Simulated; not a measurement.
The numbers below are computed, except where a source is named.
Fractional charge and spin in the 7s shell of bohrium: the spin-up occupation runs from 0 to 1 and the spin-down occupation from 0 to 1; the fullest corner is Bh, [Rn] 5f14 6d(up 2.5, down 2.5) 7s(up 1, down 1). Code: a radial shooting solver on a logarithmic mesh with Libxc functionals. Model: scalar-relativistic Kohn-Sham, r2SCAN, spin-polarised, spherical densities, finite nucleus; meta-GGA in the generalised Kohn-Sham scheme; Fermi nuclear charge, rms radius of each element as measured or else 0.836 A^(1/3) + 0.57 fm. Energy (eV) minus the two flat planes that join the four corners (they meet along the diagonal where the two added fractions sum to one electron); zero is where a piecewise linear energy would lie.

down \ up,0,0.25,0.5,0.75,1
0,0.000,-0.625,-0.829,-0.617,0.000
0.25,-0.625,-0.740,-0.442,0.263,-0.573
0.5,-0.829,-0.442,0.348,-0.401,-0.761
0.75,-0.617,0.263,-0.401,-0.674,-0.566
1,0.000,-0.573,-0.761,-0.566,0.000

Corners above the fullest one (they belong to Bh+ and the next ion): (up 1, down 0) 10.490 eV, (up 0, down 1) 10.490 eV, (up 0, down 0) 28.726 eV. With half an added electron in each spin the energy lies 0.348 eV from the planes, and with half an added electron in spin up alone -0.829 eV. The planes are only a guide here: the flat-plane condition holds for ground states with one frontier orbital, while this shell lies below other occupied shells, so the corners above the fullest one are inner-hole states and not the ground states of those ions.

Time and hardware: 15 timed runs behind this took 0.45 to 4.8 s of wall time each (median 0.48 s), on one thread (processor not recorded).
